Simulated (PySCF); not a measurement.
As2, triplet, at a GFN2-xTB geometry (a higher spin typed on purpose: for a closed-shell molecule this is an excited state); B3LYP/def2-SVP (PySCF).

Starting point, a job that works:

Input for PySCF:
```python
from pyscf import gto, scf, dft

mol = gto.Mole()
mol.atom = '''
    As   -0.000000   -0.000000   -1.127166
    As    0.000000    0.000000    1.127166
'''
mol.basis = 'def2-svp'
mol.charge = 0
mol.spin = 2
mol.verbose = 5
mol.build()

mf = dft.UKS(mol)
mf.xc = 'b3lyp'
mf.kernel()
mf.analyze()
```

It converges to -4471.22094 Eh.

Edit:
```diff
 mol.basis = 'def2-svp'
-mol.charge = 0
+mol.charge = 1
 mol.spin = 2
```

Question: What does the program do after this edit?

Answer: The charge was typed as 1. The program stops before any SCF cycle: `RuntimeError: Electron number 65 and spin 2 are not consistent`.

Edit:
```diff
-mf = dft.UKS(mol)
+mf = dft.RKS(mol)
 mf.xc = 'b3lyp'
```

Question: Predict the outcome of the edited job.

Answer: A restricted method was typed for an open shell. The run ends without an error, but with the result of another method (restricted open-shell): -4471.21936 Eh against -4471.22094 Eh for the correct input (0.99 kcal/mol).

Edit:
```diff
 mol.atom = '''
-    As   -0.000000   -0.000000   -1.127166
-    As    0.000000    0.000000    1.127166
+As   -0.00000000   -0.00000000   -1.12716632
+As   -0.00000000   -0.00000000   -1.12716632
+As    0.00000000    0.00000000    1.12716632
 '''
```

Question: What does the program do after this edit?

Answer: The line of atom 1 was pasted twice. The program stops before any SCF cycle: `RuntimeError: Electron number 99 and spin 2 are not consistent`.

Edit:
```diff
 mf = dft.UKS(mol)
-mf.xc = 'b3lyp'
+mf.xc = 'b3lyyp'
 mf.kernel()
```

Question: What happens when this is run?

Answer: The functional is misspelt as b3lyyp. The program stops before any SCF cycle: `KeyError: "LibXCFunctional: name 'B3LYYP' not found."`.
